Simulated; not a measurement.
A geometry relaxed with PBE0-D3(BJ)/def2-TZVP, charge 0, multiplicity 1:

```xyz
4

Al    -0.1603     0.0085    -0.0009
Cl     1.9334    -0.1025     0.0115
H     -0.8126     1.4424    -0.0055
H     -0.9605    -1.3484    -0.0051
```

Task: Write the SMILES and the bond lengths and angles.

Result: `[AlH2][Cl]`
Bonds (Å): Al1–Cl2 2.097, Al1–H3 1.575, Al1–H4 1.575. Angles (°): Cl2–Al1–H3 117.5, Cl2–Al1–H4 117.5, H3–Al1–H4 125.0.
